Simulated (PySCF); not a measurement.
HGeO (SMILES [OH+]=[Ge]), charge +1, singlet, geometry from GFN2-xTB; WB97X/def2-SV(P) (PySCF).

A correct input:

The PySCF input:
```python
from pyscf import gto, scf, dft

mol = gto.M(
    atom='''
O    -0.00000000   -0.00000000   -1.24787863
Ge    0.00000000    0.00000000    0.38151971
H    -0.00000000   -0.00000000   -2.22560177
''',
    basis='def2-sv(p)',
    charge=1,
    verbose=4,
)

mf = dft.RKS(mol)
mf.xc = 'wb97x'
mf.kernel()
```

It converges to -2152.24836 Eh.

Edit:
```diff
 mf.xc = 'wb97x'
+mf.grids.level = 0
 mf.kernel()
```

Task: What does the program do after this edit?

Result: grids.level = 0 is too coarse. The run ends without an error, but with the wrong result: -2152.23047 Eh against -2152.24836 Eh for the correct input (11.23 kcal/mol). Signs: electrons on the grid 39.995 in place of 40.000.

Edit:
```diff
     basis='def2-sv(p)',
-    charge=1,
 )
```

Task: What does the program do after this edit?

Result: The charge was left out. The program stops before any SCF cycle: `RuntimeError: Electron number 41 and spin 0 are not consistent`.

Edit:
```diff
     charge=1,
+    spin=1,
 )
```

Task: What does the program do after this edit?

Result: spin was given the multiplicity 2S+1, but PySCF reads 2S. The program stops before any SCF cycle: `RuntimeError: Electron number 40 and spin 1 are not consistent`.

Edit:
```diff
-H    -0.00000000   -0.00000000   -2.22560177
+H    -0,00000000   -0.00000000   -2.22560177
 ''',
```

Task: Predict the outcome of the edited job.

Result: A coordinate of atom 3 has a decimal comma. The run ends without an error, but with the wrong result: -2146.27200 Eh against -2152.24836 Eh for the correct input (5.98 Eh). Signs: nuclear repulsion 130.92 Eh in place of 93.97 Eh.
